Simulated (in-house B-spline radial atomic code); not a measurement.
Inner levels of roentgenium as electrons are removed. A shift is the extra binding of the orbital against the neutral atom ([Rn] 5f14 6d10 7s1). The density at the nucleus is averaged over the nuclear charge. Computed with a B-spline radial code for spherical atoms: Dirac-Hartree-Fock, jj configuration that fills j = l - 1/2 first, finite nuclei.

For ions that NIST doesn't list, the configuration is carried over from the isoelectronic series.

A number in brackets counts the electrons of a j subshell.

```
  ion           configuration  shift of 2p1/2 (eV)  shift of 3d3/2 (eV)  shift of 1s1/2 (eV)  radius of 2p1/2 (bohr)  radius of 3d3/2 (bohr)  radius of 1s1/2 (bohr)  Σ<r²> (bohr²)  change of density at nucleus (bohr⁻³)
Rg80+  [Ar] 3d10 4s2 4p1/2(1)              5878.99              5541.04              5963.53                0.031852                 0.10252               0.0099926        0.41639                               -15611.3
Rg81+           [Ar] 3d10 4s2                    ?                    ?                    ?                       ?                       ?                       ?              ?                                      ?
Rg82+           [Ar] 3d10 4s1              6205.38              5820.23              6332.16                0.031838                 0.10222               0.0099916         0.3141                                -232200
Rg83+               [Ar] 3d10              6368.16              5959.54              6509.49                 0.03183                 0.10208               0.0099914        0.26265                                -416891
Rg84+  [Ar] 3d3/2(4) 3d5/2(5)              6641.68              6181.04              6784.33                0.031822                  0.1016               0.0099914        0.24722                                -406625
Rg85+  [Ar] 3d3/2(4) 3d5/2(4)                    ?                    ?                    ?                       ?                       ?                       ?              ?                                      ?
Rg86+  [Ar] 3d3/2(4) 3d5/2(3)              7195.69              6628.92               7341.3                0.031805                 0.10066               0.0099915        0.21722                                -385685
```

Fill in the row of Rg81+.

shift of 2p1/2 (eV): 6043.6; shift of 3d3/2 (eV): 5681.63; shift of 1s1/2 (eV): 6156.04; radius of 2p1/2 (bohr): 0.031847; radius of 3d3/2 (bohr): 0.10235; radius of 1s1/2 (bohr): 0.0099919; Σ<r²> (bohr²): 0.36614; change of density at nucleus (bohr⁻³): -50170.9.

Fill in the row of Rg85+.

shift of 2p1/2 (eV): 6917.52; shift of 3d3/2 (eV): 6404.17; shift of 1s1/2 (eV): 7061.6; radius of 2p1/2 (bohr): 0.031813; radius of 3d3/2 (bohr): 0.10113; radius of 1s1/2 (bohr): 0.0099915; Σ<r²> (bohr²): 0.23208; change of density at nucleus (bohr⁻³): -396223.

Timing: 8 timed runs behind this took 0.27 to 2.2 s of wall time each (median 0.36 s), on one thread (processor not recorded).
